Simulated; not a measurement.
Ionisation of the plutonium ion Pu+, [Rn] 5f6 7s1, to [Rn] 5f6 as the strength of local exchange is varied. Method: scalar-relativistic Kohn-Sham, Slater X-alpha exchange (alpha = 2/3 is LDA exchange), no correlation, spin-polarised, spherical densities, finite nucleus; open shells are filled with parallel spins first (spin-orbit coupling, left out, can overturn this in heavy ions); Fermi nuclear charge, rms radius 5.8948 fm; computed with a radial shooting solver on a logarithmic mesh with Libxc functionals.

alpha  E(Pu+) (hartree)  exchange (hartree)  IE (eV)  -e of the level emptied (eV)  <r> of it (bohr)
0.582       -29464.9881           -406.1358   11.166                    8.502 (7s)             3.819
0.601       -29478.3606           -419.5956   11.273                    8.612 (7s)             3.803
0.611       -29485.4014           -426.6848   11.330                    8.670 (7s)             3.794
0.635       -29502.3065           -443.7129   11.466                    8.811 (7s)             3.774
0.667       -29524.8625           -466.4481   11.651                    9.003 (7s)             3.747
0.798       -29617.3899           -559.8889   12.428                    9.819 (7s)             3.640
0.854       -29657.0361           -600.0135   12.770                   10.182 (7s)             3.596
1.009       -29767.0584           -711.6343   13.748                   11.229 (7s)             3.478

NIST Atomic Spectra Database: 11.5 +/- 0.4 eV (semi-empirical). The Delta-SCF value meets it near alpha = 0.64. Open shells are spherical and high-spin; term and fine-structure splittings are not resolved. Spin-orbit splitting is averaged out at the scalar-relativistic level.

Run times: 16 timed runs behind this took 0.29 to 0.38 s of wall time each (median 0.33 s), on one thread (processor not recorded).
